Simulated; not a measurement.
Results of a calculation; reference values are marked as such.
Q: The table gives one normalised radial function P(r) = r R(r) (large component) of Rn48+ in [Kr] 4d2 (r in bohr). Code: a radial shooting solver on a logarithmic mesh with Libxc functionals. Model: Dirac Kohn-Sham, LB94 model potential, spin-unpolarised, spherical densities, finite nucleus; open shells fill j = l - 1/2 first; Fermi nuclear charge, rms radius 5.6915 fm.

r,P
0.0009653,0.0000
0.001097,0.0000
0.001247,0.0001
0.001417,0.0001
0.001611,0.0001
0.001816,0.0002
0.002064,0.0002
0.002346,0.0003
0.002666,0.0005
0.00303,0.0007
0.003444,0.0010
0.003883,0.0014
0.004413,0.0021
0.005016,0.0029
0.005701,0.0042
0.006479,0.0060
0.007364,0.0085
0.008303,0.0118
0.009437,0.0166
0.01073,0.0233
0.01219,0.0325
0.01385,0.0452
0.01562,0.0612
0.01775,0.0840
0.02018,0.1142
0.02293,0.1541
0.02607,0.2056
0.02963,0.2713
0.0334,0.3474
0.03796,0.4458
0.04315,0.5620
0.04904,0.6945
0.05574,0.8382
0.06335,0.9840
0.07142,1.1103
0.08118,1.2155
0.09226,1.2672
0.1049,1.2391
0.1192,1.1068
0.1344,0.8724
0.1527,0.5012
0.1736,0.0214
0.1973,-0.5251
0.2242,-1.0727
0.2548,-1.5422
0.2873,-1.8444
0.3266,-1.9705
0.3712,-1.8815
0.4218,-1.6112
0.4794,-1.2329
0.5449,-0.8361
0.6144,-0.5152
0.6983,-0.2667
0.7936,-0.1173
0.902,-0.0429
1.025,-0.0128
1.165,-0.0030
1.314,-0.0006
1.493,-0.0001
1.697,0.0000

Which n and l does it have? It may be an empty orbital.

A: n = 4, l = 2: the number of nodes gives n - l - 1 = 1, the rise at small r points to l (this Dirac orbital starts outside the nucleus as r^gamma with gamma = sqrt((l + 1)^2 - (Z/c)^2) = 2.93; the j = 5/2 orbital of l + 1 starts with the same power, but with a smaller coefficient, and then steepens), and the extent must fit the shell. The curve is that of 4d5/2; the two j differ most near the nucleus, where j = l - 1/2 has the larger amplitude, and in heavy atoms j = l - 1/2 is also the more compact. 4d5/2 (empty): eigenvalue -2562.0 eV, 1 radial node at r = 0.174 bohr, <r> = 0.338 bohr, 90 % of the charge inside 0.492 bohr.

Time and hardware: the run behind this needed 0.18 s (wall time) on one thread (processor not recorded).
